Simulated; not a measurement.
The nuclear charge of neutral americium is varied continuously with 95 electrons held in [Rn] 5f7 7s2. Calculated with a radial shooting solver on a logarithmic mesh with Libxc functionals: Dirac Kohn-Sham, PBEsol, spin-unpolarised, spherical densities, point nucleus; open shells fill j = l - 1/2 first. By the Hellmann-Feynman theorem dE/dZ = E(electron-nucleus)/Z, the electronic potential at the nucleus.

Z      E (hartree)  E(electron-nucleus)/Z (hartree)   HOMO  e(HOMO) (eV)  <r> HOMO (bohr)
95     -30513.6910                         -836.962  5f7/2        -1.646            1.426
95.25  -30723.4409                         -841.039  5f7/2        -4.274            1.366
95.5   -30934.2114                         -845.128  7s1/2        -7.013            3.728
95.75  -31146.0062                         -849.232  7s1/2        -8.728            3.590
96     -31358.8289                         -853.352  7s1/2       -10.538            3.469

 No converged solution with all levels bound was reached at Z = 94.75.

Cost: 6 timed runs behind this (1 unconverged or failed) lasted 0.3 to 1.6 s of wall time each (median 0.31 s), on one thread (processor not recorded).
